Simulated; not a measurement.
`[AlH2][SiH2]P` + CH₃NH₂ → `CN[SiH2][AlH2]` + PH₃  (cleavage of the Si–P bond)

Computed with an electronic-structure code on PBE0-D4/def2-TZVP structures; ΔE is electronic, products minus reactants. CBS: MP2 limit from def2 TZ/QZ plus the TZ coupled-cluster correction, frozen cores. This one scheme is used for every species. Functionals use def2-TZVPP. Each species was taken in one conformer, which may not be the lowest.

| level | ΔE (kJ/mol) | difference from CCSD(T)/CBS |
| --- | --- | --- |
| PBE-D4 | 2.2 | 9.4 |
| r2SCAN-D4 | -4.1 | 3.1 |
| ωB97X-V | -9.4 | -2.2 |
| HF/def2-TZVPP | -18.0 | -10.8 |
| MP2/def2-TZVPP | -9.9 | -2.7 |
| SCS-MP2/def2-TZVPP | -13.6 | -6.4 |
| CCSD(T)/def2-TZVPP | -9.3 | -2.1 |
| HF/def2-QZVPP | -18.9 | -11.7 |
| MP2/def2-QZVPP | -9.0 | -1.8 |
| SCS-MP2/def2-QZVPP | -12.6 | -5.4 |
| CCSD(T)/CBS | -7.2 | 0 |

Largest T1 diagnostic among the species: 0.014.

In def2-TZVPP, CCSD(T) changes the Hartree–Fock value by +8.7 kJ/mol (the triples alone add +1.8 kJ/mol) and MP2 changes it by +8.1 kJ/mol.

CCSD(T)/CBS has its own doubt, a few kJ/mol and more with outer-core shells, so smaller differences from it don't rank the levels.

Wall-clock times of runs on species here (4 to 12 atoms): PBE-D4/def2-TZVPP single point (4 runs), 0.7 to 2.7 s each on 2 to 4 threads; PBE0-D4/def2-TZVP vibrational analysis (3 runs), 8.5 to 72 s each on 2 threads. They ran on Arm Neoverse V1 or Intel Xeon Platinum 8581C (where recorded). Some hosts were shared with other jobs. The program was a development build.
